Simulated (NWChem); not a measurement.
System: AlH₅SO; SMILES of its parts S.[OH][AlH2]

Parts of the log:

```
             Northwest Computational Chemistry Package (NWChem) 7.3.0
             --------------------------------------------------------

                             Geometry "geometry" -> ""
                             -------------------------

 Output coordinates in angstroms (scale by  1.889725989 to convert to a.u.)

  No.       Tag          Charge          X              Y              Z
 ---- ---------------- ---------- -------------- -------------- --------------
    1 Al                  13.0000     0.74679800    -0.88386800    -0.03095400
    2 H                    1.0000     1.14053800    -1.14407100    -1.55503600
    3 H                    1.0000     1.83058100    -0.79466900     1.13147400
    4 O                    8.0000    -0.86739400    -1.28065600     0.47378900
    5 H                    1.0000    -1.44979100    -1.83166800    -0.05201000
    6 S                   16.0000     0.12945700     1.67229200    -0.05509700
    7 H                    1.0000    -1.06986300     1.18059000     0.34027000
    8 H                    1.0000     0.53303700     1.89495200     1.21534600

 Effective nuclear repulsion energy (a.u.)     143.0418726397

                                 NWChem DFT Module
                                 -----------------

 Summary of "ao basis" -> "ao basis" (spherical)
 ------------------------------------------------------------------------------
       Tag                 Description            Shells   Functions and Types
 ---------------- ------------------------------  ------  ---------------------
 Al                         def2-svp                 8       18   4s3p1d
 H                          def2-svp                 3        5   2s1p
 O                          def2-svp                 6       14   3s2p1d
 S                          def2-svp                 8       18   4s3p1d

            General Information
            -------------------
          SCF calculation type: DFT
          Wavefunction type:  closed shell.
          No. of atoms     :     8
          No. of electrons :    42
           Alpha electrons :    21
            Beta electrons :    21
          Charge           :     0
          Spin multiplicity:     1
          Use of symmetry is: off; symmetry adaption is: off
          Maximum number of iterations: 150
          AO basis - number of functions:    75
                     number of shells:    37
          Convergence on energy requested:  1.00D-06
          Convergence on density requested:  1.00D-05
          Convergence on gradient requested:  5.00D-04

              XC Information
              --------------
                         B3LYP Method XC Potential
                     Hartree-Fock (Exact) Exchange  0.200
                        Slater Exchange Functional  0.800 local
                    Becke 1988 Exchange Functional  0.720 non-local
              Lee-Yang-Parr Correlation Functional  0.810
                  VWN I RPA Correlation Functional  0.190 local

             Grid Information
             ----------------
          Grid used for XC integration:  medium
          Radial quadrature: Mura-Knowles
          Angular quadrature: Lebedev.
          Tag              B.-S. Rad. Rad. Pts. Rad. Cut. Ang. Pts.
          ---              ---------- --------- --------- ---------
          Al                  1.25       88          10.0       590
          H                   0.35       45          11.0       434
          O                   0.60       49          10.0       434
          S                   1.00       88          10.0       590
          Grid pruning is: on
          Number of quadrature shells:   450
          Spatial weights used:  Erf1

      Superposition of Atomic Density Guess
      -------------------------------------

 Sum of atomic energies:        -716.32628457

      Non-variational initial energy
      ------------------------------

 Total energy =    -716.905776
 1-e energy   =   -1275.893243
 2-e energy   =     415.945595
 HOMO         =      -0.337227
 LUMO         =       0.042730

     ---------------------------------------------
      Total Density - Mulliken Population Analysis
     ---------------------------------------------

    Atom       Charge   Shell Charges
 -----------   ------   -------------------------------------------------------
    1 Al  13    12.20   2.00  1.99  0.87  0.18  5.93  0.63  0.45  0.16
    2 H    1     1.24   0.72  0.52  0.01
    3 H    1     1.24   0.72  0.52  0.01
    4 O    8     8.93   1.99  1.11  0.65  3.16  2.01  0.00
    5 H    1     0.65   0.52  0.07  0.06
    6 S   16    16.16   2.00  1.99  1.18  0.63  5.94  1.73  2.66  0.03
    7 H    1     0.79   0.57  0.19  0.03
    8 H    1     0.79   0.57  0.19  0.03

   convergence    iter        energy       DeltaE   RMS-Dens  Diis-err
 ---------------- ----- ----------------- --------- --------- ---------
 d= 0,ls=0.0,diis     1   -718.5909761408 -8.62D+02  2.06D-02  7.01D-01
 d= 0,ls=0.0,diis     2   -718.4903331679  1.01D-01  1.35D-02  1.81D+00
 d= 0,ls=0.0,diis     3   -718.6712585452 -1.81D-01  1.67D-03  2.93D-02
 d= 0,ls=0.0,diis     4   -718.6742971675 -3.04D-03  3.54D-04  1.07D-03
 d= 0,ls=0.0,diis     5   -718.6744716224 -1.74D-04  6.14D-05  2.37D-05
  Resetting Diis
 d= 0,ls=0.0,diis     6   -718.6744751005 -3.48D-06  2.04D-05  1.73D-06
 d= 0,ls=0.0,diis     7   -718.6744753375 -2.37D-07  9.32D-06  1.29D-07

         Total DFT energy =     -718.674475337531
      One electron energy =    -1278.569818185229
           Coulomb energy =      471.703438998825
    Exchange-Corr. energy =      -54.849968790873
 Nuclear repulsion energy =      143.041872639747

 Numeric. integr. density =       41.999994407240

                       DFT Final Molecular Orbital Analysis
                       ------------------------------------

 Vector   19  Occ=2.000000D+00  E=-3.109442D-01
              MO Center=  7.6D-02, -1.1D+00,  6.1D-01, r^2= 2.6D+00
   Bfn.  Coefficient  Atom+Function         Bfn.  Coefficient  Atom+Function
  ----- ------------  ---------------      ----- ------------  ---------------
    34      0.399744  4 O  pz                37      0.291879  4 O  pz
    24      0.257210  3 H  s                 33     -0.224438  4 O  py
    13      0.178151  1 Al pz                36     -0.166092  4 O  py
     8      0.157989  1 Al px                11      0.118686  1 Al px
     5     -0.105359  1 Al px                32     -0.097890  4 O  px

 Vector   20  Occ=2.000000D+00  E=-2.863838D-01
              MO Center= -1.0D-01, -5.7D-01, -1.3D-01, r^2= 3.7D+00
   Bfn.  Coefficient  Atom+Function         Bfn.  Coefficient  Atom+Function
  ----- ------------  ---------------      ----- ------------  ---------------
    33      0.355296  4 O  py                59      0.329379  6 S  py
    36      0.269882  4 O  py                32     -0.267170  4 O  px
    19      0.237315  2 H  s                 56      0.222179  6 S  py
    35     -0.201528  4 O  px                20      0.163938  2 H  s
    53      0.125068  6 S  py                51     -0.109270  6 S  s

 Vector   21  Occ=2.000000D+00  E=-2.669233D-01
              MO Center=  7.6D-01, -9.1D-01,  7.5D-02, r^2= 3.5D+00
   Bfn.  Coefficient  Atom+Function         Bfn.  Coefficient  Atom+Function
  ----- ------------  ---------------      ----- ------------  ---------------
    24     -0.288640  3 H  s                 25     -0.286932  3 H  s
    34      0.279741  4 O  pz                19      0.263674  2 H  s
    20      0.249554  2 H  s                 37      0.209904  4 O  pz
    10     -0.181696  1 Al pz                33     -0.178113  4 O  py
    36     -0.146687  4 O  py                59     -0.143488  6 S  py

[...]

                     NWChem Electrostatic Potential Fit Module
                     -----------------------------------------

 Atom parameters

 Number of atoms is                                    8
 Number of basis functions is                         75

 Grid parameters

 Maximum number of grid points is                  38391
 Number of grid points is                          38390
 Grid range                                     0.300000 nm
 Grid spacing                                   0.020000 nm
 Probe radius                                   0.070000 nm
 Atom radius factor                             1.000000

 Atomic radii

    1    0.100000
    8    0.136000
   13    0.195000
   16    0.174000
 FASTESP  F
  using M.O. file = ./job.movecs

    Atom              Coordinates                           Charge

                                                  ESP

    1 Al    0.074680   -0.088387   -0.003095    0.829751
    2 H     0.114054   -0.114407   -0.155504   -0.311396
    3 H     0.183058   -0.079467    0.113147   -0.307516
    4 O    -0.086739   -0.128066    0.047379   -0.787152
    5 H    -0.144979   -0.183167   -0.005201    0.382153
    6 S     0.012946    0.167229   -0.005510   -0.194538
    7 H    -0.106986    0.118059    0.034027    0.203018
    8 H     0.053304    0.189495    0.121535    0.185680
                                            ------------
                                               -0.000000

 Dipole moment                                  1.023855

 Quadrupole moment Qxx                         -3.130891
                   Qyy                         12.604312
                   Qzz                         -9.473422

 RMS deviation kJ/mol                           0.076043

 RRMS %                                        27.246354
```

Level: B3LYP/def2-SVP. Geometry: optimised at PBE0/def2-SVP.

Task: Which NWChem input produces such a log?

Result: This is not unique; one that fits is the input that was run:
```
start job
memory heap 200 mb stack 900 mb global 1100 mb
geometry units angstroms noautosym nocenter noautoz
  Al     0.746798    -0.883868    -0.030954
  H      1.140538    -1.144071    -1.555036
  H      1.830581    -0.794669     1.131474
  O     -0.867394    -1.280656     0.473789
  H     -1.449791    -1.831668    -0.052010
  S      0.129457     1.672292    -0.055097
  H     -1.069863     1.180590     0.340270
  H      0.533037     1.894952     1.215346
end
basis spherical
  Al library def2-svp
  H library def2-svp
  O library def2-svp
  S library def2-svp
end
dft
  xc b3lyp
  iterations 150
  mulliken
end
task dft energy
esp
  recalculate
  probe 0.07
  range 0.3
  factor 1.0
  spacing 0.02
end
task esp
```
